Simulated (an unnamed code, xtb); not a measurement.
Lewis adduct: BFH2 (SMILES BF) (first 4 atoms) with H2O (SMILES O); geometry from B3LYP-D3(BJ)/def2-TZVP, rigid monomers moved along the line of their centres of mass till B1···O5 is 2.46 Å.
(charge 0, multiplicity 1):
```xyz
7

B     -0.32078     0.54307     1.32238
F     -0.58586    -0.69213     0.77600
H      0.71386     1.04777     0.98143
H     -1.28113     1.23265     1.53136
O      0.29479     0.17987     3.67789
H      1.03957    -0.43755     3.65181
H     -0.45317    -0.29802     4.06358
```

Monomers are frozen at their geometry in the pair; levels with a basis set take the counterpoise correction.

Frozen-core correlation. CBS(a, b) extrapolates the correlation energy as X⁻³ and adds the Hartree–Fock energy of set b.

The values were computed with the unnamed code (Gaussian basis) for Hartree–Fock, density functionals and correlated methods; xtb for the GFN methods. Each number belongs to the level named beside it.

Problem. Predict the interaction energy from GFN2-xTB.

Solution. -6.5 kcal/mol

The unnamed code is an electronic-structure program.
